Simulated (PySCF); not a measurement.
C₆ coefficients of unlike pairs at UHF

Calculated with PySCF 2.14 from the dipole response of each species, C₆(A,B) = (3/π) ∫ α_A(iu) α_B(iu) du, in atomic units, from isotropic polarisabilities. For ions this is the dispersion term alone; charge-induced terms of lower order in 1/R come first.

```csv
species,configuration,basis,relativity,α (bohr³),C₆ (like pair)
Fr⁺,[Rn] (1S),aug-cc-pwCVTZ-X2C (12s11p9d5f),spin-free X2C,19.55,197.6
Tc³⁺,[Kr] 4d4 (5D),"x2c-TZVPPall with one added diffuse shell each of s, p, d, f type (9s7p7d3f1g)",spin-free X2C,5.027,22.76
Zn²⁺,[Ar] 3d10 (1S),aug-cc-pVQZ-PP with ECP10MDF (7s7p6d4f3g2h),core potential,2.246,5.778
C²⁺,[He] 2s2 (1S),dyall-acv3z (15s9p4d2f),spin-free X2C,4.500,7.093
```

(1) Estimate C₆ for C²⁺ with Zn²⁺.

No spin-orbit coupling is included.

The other pairs:

| pair | C₆ |
| --- | --- |
| C²⁺, Fr⁺ | 36.77 |
| Tc³⁺, Fr⁺ | 64.74 |
| Zn²⁺, Fr⁺ | 31.19 |
| C²⁺, Tc³⁺ | 11.48 |
| Zn²⁺, Tc³⁺ | 11.31 |

Results:

(1) The integral gives 5.426. The combination rule 2 C_A C_B / (C_A α_B/α_A + C_B α_A/α_B) gives 5.422 and the geometric mean 6.402.
